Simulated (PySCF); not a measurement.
Choosing a molecule for a target property.

All species are isolated and taken at one optimised geometry (atoms past krypton carry core potentials, spin–orbit coupling is left out); the electronic structure was computed with PySCF and density fitting.

Dipoles, sizes and rotational constants follow the conformer. The torsions of the flexible species, by atom-mapped SMILES:
- `[PH2:1][GeH2:2][Br:3]`: H–P1–Ge2–Br3 -70°, H–P1–Ge2–Br3 -164°
- `[F:1][C:2]([F:3])([Cl:4])[CH2:5]/[CH:6]=[CH:7]\[Cl:8]`: F1–C2–C5–C6 -59°, C2–C5–C6–C7 -123°
- `[CH3:1][C:2](=[O:3])[O:4][SiH2:5][C:6](=[O:7])[OH:8]`: C1–C2–O4–Si5 179°, C2–O4–Si5–C6 -179°, O4–Si5–C6–O7 -1°, H–O8–C6–Si5 180°
- `[Cl:1][C:2]([Cl:3])([Cl:4])[C:5]([Cl:6])([Cl:7])[Cl:8]`: Cl1–C2–C5–Cl6 180°
- `[CH3:1][O:2][GeH2:3][CH2:4][Cl:5]`: C1–O2–Ge3–C4 44°, O2–Ge3–C4–Cl5 53°
- `[PH2:1][SiH2:2][PH2:3]`: H–P1–Si2–P3 -168°, H–P1–Si2–P3 -74°, H–P3–Si2–P1 168°, H–P3–Si2–P1 75°
- `[CH3:1][CH2:2][N:3]([CH:4]=[O:5])[CH2:6][CH3:7]`: C1–C2–N3–C4 93°, C2–N3–C4–O5 1°, C2–N3–C6–C7 -79°

The conformers of `CN1CCOCC1` aren't listed.

Question: Wanted: electronic spatial extent ⟨r²⟩ about the centre of nuclear charge below 900 bohr² (CAM-B3LYP/def2-SVPD) and dipole moment above 1.7 D (CAM-B3LYP/def2-SVPD), at PBE0-D3(BJ)/def2-SVP geometries. Which candidate meets both?
A. `P[SiH2]P`
B. `CCN(C=O)CC`
C. `FC(F)(Cl)C/C=C\Cl`
D. `ClC(Cl)(Cl)C(Cl)(Cl)Cl`
E. `C[O][GeH2][CH2]Cl`
F. `CC(=O)O[SiH2]C(=O)O`
G. `[PH2][GeH2][Br]`

Answer: G. Computed values:
```csv
species,electronic spatial extent ⟨r²⟩ about the centre of nuclear charge,dipole moment
P[SiH2]P,640 bohr²,1.29 D
[PH2][GeH2][Br],896 bohr²,2.27 D
CCN(C=O)CC,908 bohr²,4.21 D
C[O][GeH2][CH2]Cl,923 bohr²,2.46 D
CC(=O)O[SiH2]C(=O)O,1481 bohr²,0.54 D
FC(F)(Cl)C/C=C\Cl,1563 bohr²,2.02 D
ClC(Cl)(Cl)C(Cl)(Cl)Cl,1919 bohr²,0.00 D
```

Question: Wanted: HOMO energy below -9.3 eV (CAM-B3LYP/def2-SVPD) and lowest triplet excitation (Tamm–Dancoff) below 5.4 eV (TDA CAM-B3LYP/def2-SVPD), at PBE0-D3(BJ)/def2-SVP geometries. Which candidate meets both?
A. `ClC(Cl)(Cl)C(Cl)(Cl)Cl`
B. `[Br][GeH2][PH2]`
C. `[O+]#[C-]->[W](<-[C-]#[O+])(<-[C-]#[O+])(<-[C-]#[S+])(<-[C-]#[S+])<-[C-]#[S+]`
D. `O=C([SiH2]OC(C)=O)O`
E. `CCN(C=O)CC`
F. `CN1CCOCC1`
G. `P[SiH2]P`

Answer: D. Computed values:
| species | HOMO energy | lowest triplet excitation (Tamm–Dancoff) |
| --- | --- | --- |
| ClC(Cl)(Cl)C(Cl)(Cl)Cl | -10.26 eV | 5.85 eV |
| O=C([SiH2]OC(C)=O)O | -9.55 eV | 4.45 eV |
| [Br][GeH2][PH2] | -9.07 eV | 5.18 eV |
| P[SiH2]P | -8.87 eV | 5.58 eV |
| CCN(C=O)CC | -8.46 eV | 5.03 eV |
| CN1CCOCC1 | -7.72 eV | 6.06 eV |
| [O+]#[C-]->[W](<-[C-]#[O+])(<-[C-]#[O+])(<-[C-]#[S+])(<-[C-]#[S+])<-[C-]#[S+] | -7.45 eV | 2.21 eV |

Question: Wanted: static isotropic polarisability between 80 au and 84 au (CAM-B3LYP/def2-SVPD) and smallest rotational constant above 0.5 GHz (PBE0-D3(BJ)/def2-SVP), at PBE0-D3(BJ)/def2-SVP geometries. Which candidate meets both?
A. `FC(F)(Cl)C/C=C\Cl`
B. `[O+]#[C-]->[W](<-[C-]#[O+])(<-[C-]#[O+])(<-[C-]#[S+])(<-[C-]#[S+])<-[C-]#[S+]`
C. `[PH2][GeH2][Br]`
D. `P[SiH2]P`

Answer: C. Computed values:
| species | static isotropic polarisability | smallest rotational constant |
| --- | --- | --- |
| FC(F)(Cl)C/C=C\Cl | 77.7 au | 0.700 GHz |
| [PH2][GeH2][Br] | 82.0 au | 1.147 GHz |
| P[SiH2]P | 85.3 au | 1.887 GHz |
| [O+]#[C-]->[W](<-[C-]#[O+])(<-[C-]#[O+])(<-[C-]#[S+])(<-[C-]#[S+])<-[C-]#[S+] | 239.7 au | 0.316 GHz |

Question: Wanted: HOMO–LUMO gap between 8 eV and 10 eV (CAM-B3LYP/def2-SVPD) and vertical ionisation energy below 10.2 eV (ΔSCF CAM-B3LYP/def2-SVPD), at PBE0-D3(BJ)/def2-SVP geometries. Which candidate meets both?
A. `[O+]#[C-]->[W](<-[C-]#[O+])(<-[C-]#[O+])(<-[C-]#[S+])(<-[C-]#[S+])<-[C-]#[S+]`
B. `O=C([SiH2]OC(C)=O)O`
C. `[I][Cu]<-[S]1CCCC1`
D. `[PH2][GeH2][Br]`
E. `ClC(Cl)(Cl)C(Cl)(Cl)Cl`

Answer: D. Computed values:
```
                                                                      species  HOMO–LUMO gap  vertical ionisation energy
[O+]#[C-]->[W](<-[C-]#[O+])(<-[C-]#[O+])(<-[C-]#[S+])(<-[C-]#[S+])<-[C-]#[S+]        5.51 eV                     7.79 eV
                                                           [I][Cu]<-[S]1CCCC1        7.52 eV                     8.23 eV
                                                              [PH2][GeH2][Br]        9.03 eV                     9.92 eV
                                                          O=C([SiH2]OC(C)=O)O        9.78 eV                    10.42 eV
                                                       ClC(Cl)(Cl)C(Cl)(Cl)Cl       10.14 eV                    11.08 eV
```

Wall time of the runs: PBE0-D3(BJ)/def2-SVP geometry optimisation (4 runs, 7 to 13 atoms), 22 s to 7.2 min each; TDDFT CAM-B3LYP/def2-SVPD (10 runs, 7 to 18 atoms), 21 s to 13 min each. They ran on one thread of various AMD EPYC, Arm Neoverse and Intel Xeon processors (where recorded). The times give a sense of scale, and aren't a controlled comparison. Some hosts were shared with other jobs, which can slow a run.
